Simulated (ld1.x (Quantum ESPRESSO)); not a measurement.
# Building the PAW potential for vanadium (V) (LDA (PZ), fully relativistic).

ld1.x (Quantum ESPRESSO) 7.5 was run on this input:

```
&input
   title='V', zed=23., rel=2, dft='PZ', iswitch=3,
   config='[Ar] 3d3 4s0 4p0', rel_dist='average',
   nld=5, rlderiv=2.15, eminld=-8.0, emaxld=5.0, deld=0.04
 /
 &inputp
   pseudotype=3, lpaw=.true., tm=.true., lloc=-2, rcloc=1.35,
   nlcc=.true., new_core_ps=.true.,
   which_augfun='PSQ', rmatch_augfun_nc=.true.,
   file_pseudopw='V.UPF', file_wfcaegen='ae.wfc', file_wfcncgen='nc.wfc', file_beta='beta', file_chi='chi', file_wfcusgen='us.wfc'
 /
6
3S  1  0   2.00   0.00  1.25  1.45  0.0
4S  2  0   0.00   0.00  1.25  1.45  0.0
3P  2  1   6.00   0.00  1.35  1.45  0.0
4P  3  1   0.00   0.00  1.35  1.45  0.0
3D  3  2   3.00   0.00  1.40  1.95  0.0
3D  3  2   0.00   0.95  1.40  1.95  0.0
 &test
   configts(1)='3s2 3p6 3d3 4s0 4p0'
 /
```

Command:

```bash
ld1.x < V.in > V.out
```

Output (shortened: banner, matrices, multipoles, cross overlaps and the repeated all-electron block are left out):

```
Program LD1 v.7.5
     --------------------------- All-electron run ----------------------------

     V
     dirac relativistic calculation

     atomic number is 23.00
     dft =PZ   lsd =0 sic =0 latt =0  beta=0.20 tr2=1.0E-14
     Exchange-correlation= PZ
                           (   1   1   0   0   0   0   0)
     mesh =1181 r(mesh) = 100.93793 a.u. xmin = -7.00 dx = 0.01250
     1 Ry =  13.60569312 eV, c = 137.03599908

     n l j   nl                  e(Ry)          e(Ha)          e(eV)
     Spin orbit split results
     1 0 0.5 1S 1( 2.00)      -394.4755      -197.2378     -5367.1128
     2 0 0.5 2S 1( 2.00)       -45.3812       -22.6906      -617.4428
     2 1 0.5 2P 1( 2.00)       -38.5103       -19.2552      -523.9595
     2 1 1.5 2P 1( 4.00)       -37.9897       -18.9949      -516.8763
     3 0 0.5 3S 1( 2.00)        -6.3529        -3.1765       -86.4360
     3 1 0.5 3P 1( 2.00)        -4.4925        -2.2462       -61.1234
     3 1 1.5 3P 1( 4.00)        -4.4308        -2.2154       -60.2835
     3 2 1.5 3D 1( 1.20)        -1.5896        -0.7948       -21.6280
     3 2 2.5 3D 1( 1.80)        -1.5844        -0.7922       -21.5562
     4 0 0.5 4S 1( 0.00)        -1.3148        -0.6574       -17.8893
     4 1 0.5 4P 1( 0.00)        -0.9552        -0.4776       -12.9959
     4 1 1.5 4P 1( 0.00)        -0.9488        -0.4744       -12.9095
     Averaged results
     1 0     1S 1( 2.00)      -394.4755      -197.2378     -5367.1128
     2 0     2S 1( 2.00)       -45.3812       -22.6906      -617.4428
     2 1     2P 1( 6.00)       -38.1632       -19.0816      -519.2374
     3 0     3S 1( 2.00)        -6.3529        -3.1765       -86.4360
     3 1     3P 1( 6.00)        -4.4513        -2.2257       -60.5635
     3 2     3D 1( 3.00)        -1.5865        -0.7932       -21.5850
     4 0     4S 1( 0.00)        -1.3148        -0.6574       -17.8893
     4 1     4P 1( 0.00)        -0.9510        -0.4755       -12.9383

     final scf error:  3.2E-15 reached in  30 iterations

     Etot =   -1892.486909 Ry,    -946.243455 Ha,  -25748.596124 eV

     Ekin =    1911.851933 Ry,     955.925966 Ha,   26012.070695 eV
     Encl =   -4486.077370 Ry,   -2243.038685 Ha,  -61036.192021 eV
     Eh   =     767.304957 Ry,     383.652479 Ha,   10439.715777 eV
     Exc  =     -85.566429 Ry,     -42.783215 Ha,   -1164.190575 eV

     normalization and overlap integrals

     s(1S/1S) =  1.000000  <r> =   0.0666  <r2> =    0.0060  r(max) =   0.0435
     s(2S/2S) =  1.000000  <r> =   0.3089  <r2> =    0.1129  r(max) =   0.2565
     s(2P/2P) =  1.000000  <r> =   0.2725  <r2> =    0.0917  r(max) =   0.2074
     s(2P/2P) =  1.000000  <r> =   0.2753  <r2> =    0.0934  r(max) =   0.2100
     s(3S/3S) =  1.000000  <r> =   0.9504  <r2> =    1.0432  r(max) =   0.8204
     s(3P/3P) =  1.000000  <r> =   1.0107  <r2> =    1.2041  r(max) =   0.8411
     s(3P/3P) =  1.000000  <r> =   1.0192  <r2> =    1.2243  r(max) =   0.8517
     s(3D/3D) =  1.000000  <r> =   1.3150  <r2> =    2.2150  r(max) =   0.8843
     s(3D/3D) =  1.000000  <r> =   1.3188  <r2> =    2.2276  r(max) =   0.8843
     s(4S/4S) =  1.000000  <r> =   2.7676  <r2> =    8.6633  r(max) =   2.4339
     s(4P/4P) =  1.000000  <r> =   3.2504  <r2> =   12.0077  r(max) =   2.8634
     s(4P/4P) =  1.000000  <r> =   3.2694  <r2> =   12.1469  r(max) =   2.8634

     ------------------------ End of All-electron run ------------------------

     --------------------- Generating PAW atomic setup --------------------

      Generating local potential from pseudized AE potential:
      Matching radius rcloc =   1.3500
      Enforcing V''(0)=0 (lloc=-2)

      Local pseudo, rcloc= 1.336 Estimated cut-off energy=    17.54 Ry

      Computing core charge for nlcc:

       r > 0.48 : true rho core
      Core charge pseudized with two Bessel functions
      Integrated core pseudo-charge :   6.55

     Fully relativistic calculation: |psi|^2

     Wfc 3S LC norm =  0.99974768 SC norm =  0.00025217 missing  0.00000015
     Speed at rcutus      0.769 a.u.,  v/c =  0.005613,  (v/c)^2 = -0.00003150

     Wfc 4S LC norm =  0.99995913 SC norm =  0.00003673 missing  0.00000415
     Speed at rcutus      0.506 a.u.,  v/c =  0.003696,  (v/c)^2 =  0.00001366

     Wfc 3P LC norm =  0.99978066 SC norm =  0.00021920 missing  0.00000014
     Speed at rcutus      0.246 a.u.,  v/c =  0.001797,  (v/c)^2 =  0.00000323

     Wfc 3P LC norm =  0.99978361 SC norm =  0.00021591 missing  0.00000049
     Speed at rcutus      0.298 a.u.,  v/c =  0.002171,  (v/c)^2 =  0.00000471

     Wfc 4P LC norm =  0.99996869 SC norm =  0.00003032 missing  0.00000099
     Speed at rcutus      0.258 a.u.,  v/c =  0.001883,  (v/c)^2 =  0.00000355

     Wfc 4P LC norm =  0.99996894 SC norm =  0.00002441 missing  0.00000665
     Speed at rcutus      0.242 a.u.,  v/c =  0.001764,  (v/c)^2 =  0.00000311

     Wfc 3D LC norm =  0.99987037 SC norm =  0.00012958 missing  0.00000005
     Speed at rcutus      0.586 a.u.,  v/c =  0.004276,  (v/c)^2 =  0.00001828

     Wfc 3D LC norm =  0.99987098 SC norm =  0.00012552 missing  0.00000350
     Speed at rcutus      0.589 a.u.,  v/c =  0.004295,  (v/c)^2 =  0.00001845
      Wfc-us  3S rcutus= 1.440  Estimated cut-off energy=    25.52 Ry
      Wfc-us  4S rcutus= 1.440  Estimated cut-off energy=    51.21 Ry
      Wfc-us  3P rcutus= 1.440  Estimated cut-off energy=    39.69 Ry
      Wfc-us  3P rcutus= 1.440  Estimated cut-off energy=    39.64 Ry
      Wfc-us  4P rcutus= 1.440  Estimated cut-off energy=    70.65 Ry
      Wfc-us  4P rcutus= 1.440  Estimated cut-off energy=    70.09 Ry
      Wfc-us  3D rcutus= 1.944  Estimated cut-off energy=    30.90 Ry
      Wfc-us  3D rcutus= 1.944  Estimated cut-off energy=    30.89 Ry
      Wfc-us  3D rcutus= 1.944  Estimated cut-off energy=    26.36 Ry
      Wfc-us  3D rcutus= 1.944  Estimated cut-off energy=    26.34 Ry

     Required augmentation: PSQ   radius:    1.950000

     Q pseudized with Bessel functions
     Expected ecutrho=     257.6756 due to l1=  2   l2=  2

     Estimated PAW energy = -207.825439 Ryd

     ------------------- End of pseudopotential generation -------------------

     Computing logarithmic derivative in   2.16144
     Computing logarithmic derivative in   2.16144
     Computing the partial wave expansion
     R is outside the sphere for l=    0 j= 0.50
     R is outside the sphere for l=    0 j= 0.50
     R is outside the sphere for l=    1 j= 0.50
     R is outside the sphere for l=    1 j= 0.50
     R is outside the sphere for l=    1 j= 1.50
     R is outside the sphere for l=    1 j= 1.50
     R is outside the sphere for l=    2 j= 1.50
     R is outside the sphere for l=    2 j= 1.50
     R is outside the sphere for l=    2 j= 2.50
     R is outside the sphere for l=    2 j= 2.50

     ---------------------- Testing the pseudopotential ----------------------

     V
     dirac relativistic calculation

     atomic number is 23.00   valence charge is 13.00
     dft = SLA  PZ   NOGX NOGC   lsd =0 sic =0 latt =0  beta=0.20 tr2=1.0E-14
     mesh =1181 r(mesh) = 100.93793 xmin = -7.00 dx = 0.01250

     n l  j  nl             e AE (Ry)       e PS (Ry)    De AE-PS (Ry)
     1 0 0.5 3S   1( 2.00)       -6.35293       -6.35293       -0.00000
     2 1 0.5 3P   1( 2.00)       -4.49249       -4.49249        0.00000
     2 1 1.5 3P   1( 4.00)       -4.43075       -4.43076        0.00001
     3 2 1.5 3D   1( 1.20)       -1.58963       -1.58963        0.00000
     3 2 2.5 3D   1( 1.80)       -1.58435       -1.58436        0.00000
     2 0 0.5 4S   1( 0.00)       -1.31484       -1.31483       -0.00001
     3 1 0.5 4P   1( 0.00)       -0.95518       -0.95517       -0.00002
     3 1 1.5 4P   1( 0.00)       -0.94883       -0.94883       -0.00001

     eps = 8.0E-16  iter =  6

     Etot =   -1892.486909 Ry,    -946.243455 Ha,  -25748.596124 eV
     Etotps =  -207.825454 Ry,    -103.912727 Ha,   -2827.609349 eV

     Ekin =     166.009477 Ry,      83.004738 Ha,    2258.673998 eV
     Encl =    -390.280980 Ry,    -195.140490 Ha,   -5310.043240 eV
     Ehrt =     102.012486 Ry,      51.006243 Ha,    1387.950578 eV
     Ecxc =     -85.566437 Ry,     -42.783219 Ha,   -1164.190685 eV
     (Ecc =     -26.100469 Ry,     -13.050234 Ha,    -355.114966 eV)

     ---------------------- End of pseudopotential test ----------------------
```

Generation and configuration tests took about 2 s on one core of a shared server CPU.

Transferability test of the new file with ld1.x, input:

```
&input
   title='V', zed=23., rel=2, dft='PZ', iswitch=2,
   config='[Ar] 3d3 4s0 4p0', rel_dist='average'
 /
 &test
   file_pseudo='V.UPF', nconf=8,
   configts(1)='3s2 3p6 3d3 4s0 4p0',
   configts(2)='3s2 3p6 3d3 4s2 4p0',
   configts(3)='3s2 3p6 3d3 4s1 4p0',
   configts(4)='3s2 3p6 3d2 4s0 4p0',
   configts(5)='3s2 3p6 3d3 4s0 4p2',
   configts(6)='3s2 3p5 3d3 4s2 4p0',
   configts(7)='3s2 3p6 3d3.5 4s1.5 4p0',
   configts(8)='3s2 3p6 3d1 4s0 4p0'
 /
```

```bash
ld1.x < V.test.in > V.test.out
```

Pseudopotential blocks of its output, shortened (energy terms left out):

```
     ---------------------- Testing the pseudopotential ----------------------

     n l  j  nl             e AE (Ry)       e PS (Ry)    De AE-PS (Ry)
     1 0 0.5 3S   1( 2.00)       -6.35293       -6.35293       -0.00000
     2 1 0.5 3P   1( 2.00)       -4.49249       -4.49249        0.00000
     2 1 1.5 3P   1( 4.00)       -4.43075       -4.43076        0.00001
     3 2 1.5 3D   1( 1.20)       -1.58963       -1.58963        0.00000
     3 2 2.5 3D   1( 1.80)       -1.58435       -1.58436        0.00000
     2 0 0.5 4S   1( 0.00)       -1.31484       -1.31483       -0.00001
     3 1 0.5 4P   1( 0.00)       -0.95518       -0.95517       -0.00002
     3 1 1.5 4P   1( 0.00)       -0.94883       -0.94883       -0.00001

     eps = 7.5E-16  iter =  6

     Etot =   -1892.486909 Ry,    -946.243455 Ha,  -25748.596124 eV
     Etotps =  -207.825454 Ry,    -103.912727 Ha,   -2827.609349 eV

     ---------------------- End of pseudopotential test ----------------------

          ---------------------- Testing the pseudopotential ----------------------

     n l  j  nl             e AE (Ry)       e PS (Ry)    De AE-PS (Ry)
     1 0 0.5 3S   1( 2.00)       -5.13129       -5.13243        0.00114
     2 1 0.5 3P   1( 2.00)       -3.27127       -3.27219        0.00092
     2 1 1.5 3P   1( 4.00)       -3.20950       -3.21038        0.00088
     3 2 1.5 3D   1( 1.20)       -0.39841       -0.39876        0.00035
     3 2 2.5 3D   1( 1.80)       -0.39354       -0.39388        0.00034
     2 0 0.5 4S   1( 2.00)       -0.35665       -0.35638       -0.00027
     3 1 0.5 4P   1( 0.00)       -0.11412       -0.11405       -0.00007
     3 1 1.5 4P   1( 0.00)       -0.11163       -0.11158       -0.00006

     eps = 2.7E-15  iter = 19

     Etot =   -1894.139635 Ry,    -947.069817 Ha,  -25771.082603 eV
     Etotps =  -209.477827 Ry,    -104.738913 Ha,   -2850.091029 eV
     dEtot_ae =      -1.652726 Ry
     dEtot_ps =      -1.652373 Ry,   Delta E=      -0.000353 Ry

     ---------------------- End of pseudopotential test ----------------------

          ---------------------- Testing the pseudopotential ----------------------

     n l  j  nl             e AE (Ry)       e PS (Ry)    De AE-PS (Ry)
     1 0 0.5 3S   1( 2.00)       -5.69575       -5.69633        0.00058
     2 1 0.5 3P   1( 2.00)       -3.83600       -3.83647        0.00048
     2 1 1.5 3P   1( 4.00)       -3.77429       -3.77475        0.00046
     3 2 1.5 3D   1( 1.20)       -0.95241       -0.95262        0.00021
     3 2 2.5 3D   1( 1.80)       -0.94737       -0.94757        0.00020
     2 0 0.5 4S   1( 1.00)       -0.82063       -0.82043       -0.00020
     3 1 0.5 4P   1( 0.00)       -0.51871       -0.51860       -0.00011
     3 1 1.5 4P   1( 0.00)       -0.51439       -0.51429       -0.00010

     eps = 9.6E-15  iter = 16

     Etot =   -1893.555974 Ry,    -946.777987 Ha,  -25763.141497 eV
     Etotps =  -208.894410 Ry,    -104.447205 Ha,   -2842.153234 eV
     dEtot_ae =      -1.069065 Ry
     dEtot_ps =      -1.068956 Ry,   Delta E=      -0.000109 Ry

     ---------------------- End of pseudopotential test ----------------------
```

The test run then stopped with an error in new_paw_hamiltonian: “negative rho”.
